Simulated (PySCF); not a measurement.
## Telling isomers of C₇H₁₀N₂Si apart by NMR

- shieldings: GIAO PBE0/pcSseg-1
- structure optimised with GFN2-xTB
- program: PySCF
- one computed conformer, one averaged value for each set of equivalent atoms, relativity neglected, in vacuum

Referencing at the same level of theory: 1H (σ = 31.72 ppm), 13C (σ = 186.93 ppm) against TMS. Where no couplings were computed, multiplicities follow the n + 1 count of equivalent neighbours, and m marks all less simple cases (inequivalent or close neighbours, rings, F or P nearby). Shifts are as computed. Against solution values, carbons near 30 ppm lie about +3 ppm off and those near 130 ppm about +5 ppm. Of 1211 compounds with measured shifts, 218 miss one by over three times the rms of a fit or turn the order of signals round; such compounds aren't used in these exercises. OH and NH positions are gas-phase values without hydrogen bonding to other molecules.

(1) Tabulate the signals of `[H]/N=C\c1cccc(N[SiH3])c1`, `CC#CC[SiH2]/N=C(\C)C#N` and their relative energies.

(2) What is the quickest way to tell [H]/N=C\c1cccc(N[SiH3])c1 from CC#CC[SiH2]/N=C(\C)C#N?

Answers

(1) 
```tsv
SMILES	carbon types	δC	δH	E rel. (kcal/mol)
[H]/N=C\c1cccc(N[SiH3])c1	2×C 5×CH	171.5, 152.7, 138.9, 136.3, 126.5, 124.3, 109.0	11.70 (br s, 1H), 8.41 (s, 1H), 7.55 (m, 1H), 6.98 (s, 1H), 6.98 (d, 1H), 6.80 (d, 1H), 4.89 (s, 3H), 3.24 (br s, 1H)	0.0
CC#CC[SiH2]/N=C(\C)C#N	4×C 1×CH2 2×CH3	157.4, 119.6, 81.5, 79.4, 31.7, 5.2, 4.9	5.18 (t, 2H), 2.29 (s, 3H), 2.09 (t, 2H), 1.97 (s, 3H)	52.5
```

Energies are electronic energies at PBE0/pcSseg-1 on these geometries, without zero-point or thermal terms, each for the one conformer computed, which needn't be the lowest.

(2) Both give the same number of carbon signals, but DEPT or the intensities differ. The first has a C=N carbon (CH) at 171.5 ppm, the second a methyl carbon (CH3) at 31.7 ppm. Their most deshielded carbons lie at 171.5 and 157.4 ppm. In the proton spectra the most deshielded non-exchanging signals are 8.41 (s, 1H) and 5.18 (t, 2H).

Run times: of two timed runs behind this (PBE0/pcSseg-1 NMR shielding; inputs of 20 atoms), the shorter took 51 s of wall time and the longer 75 s, on one thread of Arm Neoverse V1. The hosts were shared with other jobs.
